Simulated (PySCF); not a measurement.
HOMO–LUMO gap of the Kohn–Sham levels of molecules with a metal or metalloid centre, at PBE and at PBE0.

Values in eV, from PySCF. Where two bases are given, the first is that of PBE. PBE0 is a level with its own limits.

```
system                                                 basis   PBE  PBE0  PBE − PBE0
-------------------------------------------------  ---------  ----  ----  ----------
In(Me)(OMe)(NH2) singlet                           def2-TZVP  3.84  6.11       -2.27
Zn(tBu)(SMe) singlet                                def2-SVP  2.71  4.67       -1.96
In(All)2(H) singlet                                 def2-SVP  2.65  4.34       -1.70
Si(Me)(OAc)(OMe)2 singlet                           def2-SVP  5.32  8.17       -2.84
Al(Cl)(F)(SiH3) singlet                            def2-TZVP  4.92  6.82       -1.90
Be(F)(Et) singlet                                  def2-TZVP  6.02  7.99       -1.97
N[SiH2][SiH2][SiH](Cl)Cl singlet                   def2-TZVP  4.64  6.77       -2.13
[CH3][Al]([CH3])[CH2][Ge]([Cl])([Cl])[Cl] singlet  def2-TZVP  3.85  5.98       -2.12
Mg(Cl)(iPr) singlet                                def2-TZVP  3.71  5.49       -1.78
Se(Br)(OH) singlet                                 def2-TZVP  2.36  4.44       -2.08
Sn(F)2(Cl)(OH) singlet                             def2-TZVP  4.27  6.98       -2.71
OB(O)c1cc[c]([GeH3])cc1 singlet                     def2-SVP  4.66  6.51       -1.85
Mg(SeH)(GeH3) singlet                              def2-TZVP  3.76  5.53       -1.77
B(Me)(OMe)(SH) singlet                             def2-TZVP  5.76  7.98       -2.22
Al(Me)(NH2)(NMe2) singlet                           def2-SVP  4.30  6.43       -2.13
Cd(SiH3)2 singlet                                  def2-TZVP  3.74  5.33       -1.59
C[SiH](C)S[Si](C)(O)O singlet                       def2-SVP  5.96  8.13       -2.17
OB(O)[O][Al]([OH])[OH] singlet                     def2-TZVP  5.34  7.90       -2.57
Se(H)(OMe) singlet                                 def2-TZVP  3.36  5.61       -2.25
Si(H)(Me)(NH2)(NMe2) singlet                        def2-SVP  5.57  7.82       -2.25
Si(CCH)(Me)2(NMe2) singlet                          def2-SVP  4.52  6.83       -2.30
Be(tBu)(OSiH3) singlet                              def2-SVP  5.28  7.35       -2.07
Al(Me)(Et)2 singlet                                 def2-SVP  4.34  6.38       -2.04
[CH3][Al]([CH3])[O][Si](C)(C)O singlet              def2-SVP  5.19  7.34       -2.15
```

Question: What do these rows say about the size and sign of the difference from PBE0?

Answer: The mean difference from PBE0 is -2.12 eV (median -2.12) and the mean absolute one 2.12 eV (median 2.12); PBE lies above in 0 and below in 24 of 24 cases. It is closest for Cd(SiH3)2 singlet (-1.59), In(All)2(H) singlet (-1.70), Mg(SeH)(GeH3) singlet (-1.77) and furthest off for Si(Me)(OAc)(OMe)2 singlet (-2.84), Sn(F)2(Cl)(OH) singlet (-2.71), OB(O)[O][Al]([OH])[OH] singlet (-2.57).
